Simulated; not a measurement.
**Nudged elastic band run: BH$_{6}$O$_{2}$P**

Input file:

```yaml
crystal:
  periodic: [false, false, false]
  atoms:
    - { symbol: B, position_ang: [0.282243, 1.34389, 0.266079] }
    - { symbol: H, position_ang: [-0.509116, 1.923239, -0.442496] }
    - { symbol: O, position_ang: [1.516901, 0.967802, -0.166839] }
    - { symbol: O, position_ang: [-0.08575, 1.071584, 1.539392] }
    - { symbol: H, position_ang: [-1.728998, -1.498693, -1.349202] }
    - { symbol: P, position_ang: [-0.975937, -2.359436, -0.491516] }
    - { symbol: H, position_ang: [1.68154, 1.210122, -1.082165] }
    - { symbol: H, position_ang: [0.61595, 0.61777, 2.022486] }
    - { symbol: H, position_ang: [0.275391, -1.812541, -0.912896] }
    - { symbol: H, position_ang: [-1.072122, -1.463636, 0.617055] }
basis:
  gaussian: { orbitals: def2-SVP }
hamiltonian:
  xc: pbe0
neb:
  order_check: false
  images: 7
  f_tol: 0.05
  max_iterations: 60
  final_atoms:
    - { symbol: B, position_ang: [0.70484851, 0.05017326, -0.0112295] }
    - { symbol: H, position_ang: [-2.81498577, 1.32109292, 0.04642444] }
    - { symbol: O, position_ang: [1.90697115, 0.69217396, -0.02432856] }
    - { symbol: O, position_ang: [-0.36841097, 0.70550015, 0.4999033] }
    - { symbol: H, position_ang: [-3.49277508, 1.65617131, -0.0507408] }
    - { symbol: P, position_ang: [0.39515077, -1.69985653, -0.80269535] }
    - { symbol: H, position_ang: [2.63175406, 0.18133248, -0.39470065] }
    - { symbol: H, position_ang: [-0.13042904, 1.59173327, 0.80143783] }
    - { symbol: H, position_ang: [1.59403203, -2.30762075, -0.31690119] }
    - { symbol: H, position_ang: [-0.42605366, -2.19059907, 0.25272847] }
  initial_path:
    images:
      - { positions_ang: [[0.282243, 1.34389, 0.266079], [-0.509116, 1.923239, -0.442496], [1.516901, 0.967802, -0.166839], [-0.08575, 1.071584, 1.539392], [-1.728998, -1.498693, -1.349202], [-0.975937, -2.359436, -0.491516], [1.68154, 1.210122, -1.082165], [0.61595, 0.61777, 2.022486], [0.275391, -1.812541, -0.912896], [-1.072122, -1.463636, 0.617055]] }
      - { positions_ang: [[0.29801717, 1.1281939, 0.26307592], [-0.62907404, 1.62731937, -0.44133228], [1.46288585, 1.03688062, -0.20646601], [-0.05216759, 0.96068389, 1.54456517], [-1.65898592, -1.10409285, -1.25939328], [-0.82757932, -2.11469963, -0.55079063], [1.65432104, 1.16739364, -1.1158908], [0.58050792, 0.80499103, 2.01722213], [0.28007819, -2.00932455, -0.80204153], [-1.10790129, -1.49724441, 0.55094931]] }
      - { positions_ang: [[0.31379134, 0.91249781, 0.26007285], [-0.74903209, 1.33139974, -0.44016857], [1.40887069, 1.10595924, -0.24609302], [-0.01858518, 0.84978378, 1.54973833], [-1.58897384, -0.7094927, -1.16958456], [-0.67922164, -1.86996326, -0.61006526], [1.62710208, 1.12466527, -1.1496166], [0.54506584, 0.99221206, 2.01195827], [0.28476538, -2.20610811, -0.69118705], [-1.14368058, -1.53085283, 0.48484362]] }
      - { positions_ang: [[0.32956552, 0.69680171, 0.25706977], [-0.86899013, 1.03548012, -0.43900485], [1.35485554, 1.17503787, -0.28572003], [0.01499723, 0.73888367, 1.5549115], [-1.51896177, -0.31489256, -1.07977584], [-0.53086396, -1.6252269, -0.66933989], [1.59988312, 1.08193691, -1.1833424], [0.50962375, 1.17943308, 2.0066944], [0.28945257, -2.40289166, -0.58033258], [-1.17945988, -1.56446124, 0.41873793]] }
      - { positions_ang: [[0.34533969, 0.48110562, 0.2540667], [-0.98894817, 0.73956049, -0.43784114], [1.30084039, 1.24411649, -0.32534704], [0.04857964, 0.62798356, 1.56008466], [-1.44894969, 0.07970759, -0.98996712], [-0.38250627, -1.38049053, -0.72861452], [1.57266416, 1.03920854, -1.2170682], [0.47418167, 1.36665411, 2.00143053], [0.29413977, -2.59967522, -0.4694781], [-1.21523917, -1.59806965, 0.35263223]] }
      - { positions_ang: [[0.43521689, 0.37337253, 0.18774265], [-1.44545757, 0.8849436, -0.31677474], [1.45237308, 1.10613086, -0.25009242], [-0.05566801, 0.64736271, 1.29503932], [-1.95990604, 0.47382352, -0.75516054], [-0.18809201, -1.46033203, -0.74713473], [1.83743663, 0.82473953, -1.01147631], [0.32302899, 1.4229239, 1.70143236], [0.61911283, -2.5266616, -0.43133387], [-1.01794279, -1.74620201, 0.32765629]] }
      - { positions_ang: [[0.5250941, 0.26563944, 0.1214186], [-1.90196697, 1.0303267, -0.19570835], [1.60390577, 0.96814523, -0.1748378], [-0.15991566, 0.66674186, 1.02999398], [-2.47086239, 0.86793945, -0.52035396], [0.00632225, -1.54017353, -0.76565494], [2.10220911, 0.61027051, -0.80588442], [0.17187632, 1.47919369, 1.40143418], [0.9440859, -2.45364799, -0.39318965], [-0.82064641, -1.89433436, 0.30268035]] }
      - { positions_ang: [[0.61497131, 0.15790635, 0.05509455], [-2.35847637, 1.17570981, -0.07464195], [1.75543846, 0.83015959, -0.09958318], [-0.26416332, 0.686121, 0.76494864], [-2.98181873, 1.26205538, -0.28554738], [0.20073651, -1.62001503, -0.78417515], [2.36698158, 0.3958015, -0.60029254], [0.02072364, 1.53546348, 1.10143601], [1.26905896, -2.38063437, -0.35504542], [-0.62335003, -2.04246672, 0.27770441]] }
      - { positions_ang: [[0.70484851, 0.05017326, -0.0112295], [-2.81498577, 1.32109292, 0.04642444], [1.90697115, 0.69217396, -0.02432856], [-0.36841097, 0.70550015, 0.4999033], [-3.49277508, 1.65617131, -0.0507408], [0.39515077, -1.69985653, -0.80269535], [2.63175406, 0.18133248, -0.39470065], [-0.13042904, 1.59173327, 0.80143783], [1.59403203, -2.30762075, -0.31690119], [-0.42605366, -2.19059907, 0.25272847]] }
```

Run as:

```bash
$ dft run input.yaml --threads 2 --pin off --max-ram 3072MiB --backend cpu --events-out ev --progress --plain --runs-dir out
```

Output, in part (warnings, iteration lines, the closing report on the highest movable image, with atoms numbered from 0):

```
NEB end point (image 0): max|allowed force component| = 2.689e-2 eV/Å (the criterion of neb.relax_end_points is 1.000e-2)
NEB end point (image 8): max|allowed force component| = 2.575e-2 eV/Å (the criterion of neb.relax_end_points is 1.000e-2)
NEB iter   1: max|band force component| = 2.368e1 eV/Å  barrier→ = 9.1357 eV  barrier← = 8.9377 eV  Δτ_max = 0.2000 Å  (226 SCF iters)
NEB iter   2: max|band force component| = 7.971e0 eV/Å  barrier→ = 3.5583 eV  barrier← = 3.3603 eV  Δτ_max = 0.2000 Å  (221 SCF iters)
NEB iter   3: max|band force component| = 3.467e0 eV/Å  barrier→ = 2.3855 eV  barrier← = 2.1876 eV  Δτ_max = 0.2000 Å  (221 SCF iters)
NEB iter   4: max|band force component| = 1.363e0 eV/Å  barrier→ = 1.7344 eV  barrier← = 1.5364 eV  Δτ_max = 0.1980 Å  (201 SCF iters)
NEB iter   5: max|band force component| = 1.143e0 eV/Å  barrier→ = 2.4162 eV  barrier← = 2.2183 eV  Δτ_max = 0.1425 Å  (200 SCF iters)
NEB iter   6: max|band force component| = 7.462e-1 eV/Å  barrier→ = 2.1042 eV  barrier← = 1.9062 eV  Δτ_max = 0.0994 Å  (204 SCF iters)
NEB iter   7: max|band force component| = 1.513e0 eV/Å  barrier→ = 1.8862 eV  barrier← = 1.6882 eV  CI = image 3  Δτ_max = 0.1596 Å  (208 SCF iters)
NEB iter   8: max|band force component| = 2.637e0 eV/Å  barrier→ = 2.5823 eV  barrier← = 2.3843 eV  CI = image 3  Δτ_max = 0.1961 Å  (210 SCF iters)
NEB iter   9: max|band force component| = 9.622e-1 eV/Å  barrier→ = 2.6804 eV  barrier← = 2.4825 eV  CI = image 3  Δτ_max = 0.1928 Å  (208 SCF iters)
NEB iter  10: max|band force component| = 7.174e-1 eV/Å  barrier→ = 2.6122 eV  barrier← = 2.4143 eV  CI = image 3  Δτ_max = 0.1967 Å  (201 SCF iters)
NEB iter  11: max|band force component| = 2.093e0 eV/Å  barrier→ = 2.5605 eV  barrier← = 2.3626 eV  CI = image 3  Δτ_max = 0.1019 Å  (207 SCF iters)
NEB iter  12: max|band force component| = 5.132e-1 eV/Å  barrier→ = 2.5256 eV  barrier← = 2.3277 eV  CI = image 3  Δτ_max = 0.1068 Å  (205 SCF iters)
NEB iter  13: max|band force component| = 3.814e-1 eV/Å  barrier→ = 2.5317 eV  barrier← = 2.3337 eV  CI = image 3  Δτ_max = 0.0528 Å  (205 SCF iters)
NEB iter  14: max|band force component| = 1.667e-1 eV/Å  barrier→ = 2.5229 eV  barrier← = 2.3250 eV  CI = image 3  Δτ_max = 0.0312 Å  (195 SCF iters)
NEB iter  15: max|band force component| = 9.084e-2 eV/Å  barrier→ = 2.5201 eV  barrier← = 2.3221 eV  CI = image 3  Δτ_max = 0.0271 Å  (191 SCF iters)
NEB iter  16: max|band force component| = 5.006e-2 eV/Å  barrier→ = 2.5191 eV  barrier← = 2.3212 eV  CI = image 3  Δτ_max = 0.0340 Å  (177 SCF iters)
NEB iter  17: max|band force component| = 4.590e-2 eV/Å  barrier→ = 2.5187 eV  barrier← = 2.3208 eV  CI = image 3  Δτ_max = 0.0000 Å  (362 SCF iters)
Total energy: -14141.16296995 eV, -519.6781539211 hartree
Atom 0 at     0.268263     0.508135     0.290253 Å, force    -0.038669    -0.000278    -0.022750 eV/Å
Atom 1 at    -1.018506     0.725419    -0.470096 Å, force    -0.000135     0.007814     0.012482 eV/Å
Atom 2 at     1.269213     1.256640    -0.293184 Å, force     0.047006     0.018864     0.009078 eV/Å
Atom 3 at     0.110051     0.599225     1.648541 Å, force     0.001048     0.005726     0.014604 eV/Å
Atom 4 at    -1.131313    -0.114422    -1.239801 Å, force     0.003784    -0.018301    -0.005838 eV/Å
Atom 5 at    -0.304975    -1.286529    -0.540209 Å, force    -0.006358    -0.014498     0.009990 eV/Å
Atom 6 at     1.364049     1.144606    -1.241656 Å, force    -0.015763    -0.007415    -0.003105 eV/Å
Atom 7 at     0.654537     1.311546     2.004238 Å, force     0.003798    -0.007459    -0.002697 eV/Å
Atom 8 at     0.186969    -2.659420    -0.498000 Å, force    -0.004445     0.017078    -0.000053 eV/Å
Atom 9 at    -1.398184    -1.485100     0.339810 Å, force     0.009733    -0.001530    -0.011709 eV/Å
Dipole moment:     0.105908    -0.109725    -0.259008 e Å
```

The run converged. Neighbouring images differ by up to 2.0 eV, so the band resolves the path poorly. A vibrational analysis at the climbing image gives one clearly imaginary mode, 1534i cm⁻¹: a first-order saddle point. The orbitals stay closed-shell, which can raise the energy where a bond breaks towards radicals; this wasn't checked here.

Final band (atoms are numbered from 1 in the order of the input):

| image | path coordinate (Å) | energy (kJ/mol) | B1–H2 (Å) | H5–P6 (Å) | B1–P6 (Å) |
| --- | --- | --- | --- | --- | --- |
| 0 | 0.00 | 0.0 | 1.21 | 1.43 | 3.98 |
| 1 | 1.21 | 1.7 | 1.21 | 1.43 | 3.80 |
| 2 | 2.41 | 68.4 | 1.21 | 1.43 | 3.12 |
| 3 | 3.62 | 243.0 | 1.51 | 1.60 | 2.06 |
| 4 | 4.84 | 51.7 | 2.45 | 2.34 | 1.98 |
| 5 | 6.07 | 26.3 | 3.09 | 2.96 | 1.95 |
| 6 | 7.29 | 21.3 | 3.04 | 3.69 | 1.95 |
| 7 | 8.51 | 19.5 | 3.36 | 4.40 | 1.95 |
| 8 | 9.74 | 19.1 | 3.74 | 5.19 | 1.95 |

Run time: 6.1 min on 2 threads of Arm Neoverse N1 (shared host), peak memory 0.17 GiB.
